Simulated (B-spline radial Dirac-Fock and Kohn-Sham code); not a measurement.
**Fl 4d5/2: cross section and angular parameters**

System: the free flerovium atom, 1s2 2s2 2p6 3s2 3p6 3d10 4s2 4p6 4d10 4f14 5s2 5p6 5d10 5f14 6s2 6p6 6d10 7s2 7p2 (predicted ground configuration); threshold 1636.6 eV (orbital energy of the model). These are calculated numbers from an atomic code on a B-spline grid; the model is Dirac-Hartree-Slater photoionisation with a Latter tail; cross sections with all multipoles, angular parameters from the dipole term and its interference with E2.

Input of the calculation (task.json; shells as n, l, electrons):

```json
{"items": [{
  "Z": 114,
  "q": 0,
  "cfg": [[1, 0, 2], [2, 0, 2], [2, 1, 6], [3, 0, 2], [3, 1, 6], [3, 2, 10], [4, 0, 2], [4, 1, 6], [4, 2, 10], [4, 3, 14], [5, 0, 2], [5, 1, 6], [5, 2, 10], [5, 3, 14], [6, 0, 2], [6, 1, 6], [6, 2, 10], [7, 0, 2], [7, 1, 2]],
  "A": 290,
  "rrms": 6.1036,
  "do": "xps",
  "hv": [55.6, 75.9, 79.8, 80, 84.2, 101.0, 150, 172.0, 189.0, 200, 224.0, 403.0, 563.0, 747.0, 1030.0, 1253.6, 1560.0, 1790.0, 2000, 2270.0, 2350.0, 3010.0, 5290.0, 5370.0, 5414.7, 5600.0, 6000, 9430.0, 10300.0, 15000]
}]}
```

Command: `python xray2_run.py task.json out`

For linearly polarised light dσ/dΩ = σ/(4π) [1 + β P₂(cos θ) + (δ + γ cos²θ) sin θ cos φ], with θ from the polarisation vector and φ the angle between the beam and the projection of the electron momentum on the plane normal to the polarisation.

```
hν (eV)  σ (kb)       β       γ      δ
   1790     256  -0.088  -0.115  0.184
   2000       ?       ?       ?      ?
   2270     193   0.617   0.273  0.120
   2350     184   0.688   0.275  0.100
   3010     125   1.045   0.114  0.023
   5290    40.7   1.355  -0.031  0.024
   5370    39.4   1.358  -0.024  0.025
 5414.7    38.7   1.360  -0.020  0.026
   5600    35.8   1.366  -0.002  0.028
   6000    30.6   1.378   0.042  0.034
   9430    9.86   1.378   0.557  0.080
  10300    7.79   1.367   0.688  0.091
  15000    2.70   1.291   1.331  0.151
```

Task: Give the values at 2000 eV.

Result: σ = 228 kb, β = 0.286, γ = 0.128, δ = 0.214.
